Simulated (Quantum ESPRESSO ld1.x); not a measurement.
Results of a calculation; reference values are marked as such.
The neptunium ion Np45+, 48 electrons, occupied as [Kr] 4d10 4f2. Level of theory: Dirac Kohn-Sham, LDA (Slater exchange, Perdew-Zunger correlation), spin-unpolarised, spherical densities, point nucleus; open shells are shared between the two j in proportion to 2j + 1 (ld1.x of Quantum ESPRESSO 7.5).

Spin-orbit splittings of the eigenvalues, e(l+1/2) - e(l-1/2), with zeta = 2 splitting/(2l+1) and mean radii in bohr:

shell  occ.  splitting (eV)  zeta (eV)  <r> j=l-1/2  <r> j=l+1/2
2p        6            4038       2692      0.04495      0.05532
3p        6           945.5      630.4       0.1352       0.1533
3d       10           191.0      76.41       0.1321       0.1374
4p        6           288.9      192.6       0.2943       0.3237
4d       10           57.12      22.85       0.3126       0.3206
4f        2           17.18      4.910       0.2927       0.2962

Time and hardware: the run behind this took 1.1 s on one thread (processor not recorded).
